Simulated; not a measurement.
Ionisation ladder of krypton, from Kr to Kr21+. Each ion is in the ground configuration listed by NIST, and IE = E(next ion) - E(this ion). Method: non-relativistic Kohn-Sham, PBE, spin-polarised, spherical densities, point nucleus; open shells are filled with parallel spins first; computed with a radial shooting solver on a logarithmic mesh with Libxc functionals.

species,configuration,"IE, Delta-SCF (eV)",-e(HOMO) (eV),HOMO,"IE, NIST (eV)",kind,error (eV)
Kr,[Kr],14.097,9.283,4p,14.000,exp.,+0.097
Kr+,[Ar] 3d10 4s2 4p5,24.371,19.089,4p down,24.360,exp.,+0.011
Kr2+,[Ar] 3d10 4s2 4p4,35.348,29.769,4p down,35.84,exp.,-0.490
Kr3+,[Ar] 3d10 4s2 4p3,50.986,44.616,4p up,50.9,exp.,+0.136
Kr4+,[Ar] 3d10 4s2 4p2,64.050,57.445,4p up,64.7,semi-emp.,-0.640
Kr5+,[Ar] 3d10 4s2 4p1,77.435,70.710,4p up,78.5,semi-emp.,-1.055
Kr6+,[Ar] 3d10 4s2,108.12,100.71,4s,109.13,theory,-1.0
Kr7+,[Ar] 3d10 4s1,125.33,117.63,4s up,125.80,exp.,-0.5
Kr8+,[Ar] 3d10,234.39,216.36,3d,233,semi-emp.,+1.4
Kr9+,[Ar] 3d9,271.59,252.71,3d down,268,theory,+3.6
Kr10+,[Ar] 3d8,310.39,290.73,3d down,308,theory,+2.4
Kr11+,[Ar] 3d7,350.69,330.30,3d down,350,theory,+0.7
Kr12+,[Ar] 3d6,392.37,371.31,3d down,391,theory,+1.4
Kr13+,[Ar] 3d5,448.59,425.98,3d up,446,theory,+2.6
Kr14+,[Ar] 3d4,494.78,471.45,3d up,492,theory,+2.8
Kr15+,[Ar] 3d3,542.37,518.35,3d up,540,theory,+2.4
Kr16+,[Ar] 3d2,591.26,566.60,3d up,591,theory,+0.3
Kr17+,[Ar] 3d1,641.35,616.11,3d up,640,theory,+1.3
Kr18+,[Ar],785.08,761.93,3p,785.32,semi-emp.,-0.2
Kr19+,[Ne] 3s2 3p5,831.43,808.26,3p down,832,semi-emp.,-0.2
Kr20+,[Ne] 3s2 3p4,877.48,854.55,3p down,883,semi-emp.,-5.3
Kr21+,[Ne] 3s2 3p3,939.36,914.86,3p up,945,semi-emp.,-5.6

Reference values: NIST Atomic Spectra Database (exp. = measured, semi-emp. = semi-empirical, theory = theoretical value adopted there). Errors are taken from the NIST values before rounding. The ionisation energy per charge of the ion left behind rises most, in proportion, at Kr8+ ([Ar] 3d10), from 15.666 to 26.044 eV. Against the entries that are not theoretical the mean signed error is -0.3 % and the largest -1.4 %. Open shells are spherical and high-spin; term and fine-structure splittings are not resolved.

Cost: 23 timed runs behind this took 0.09 to 0.16 s of wall time each (median 0.12 s), on one thread (processor not recorded).
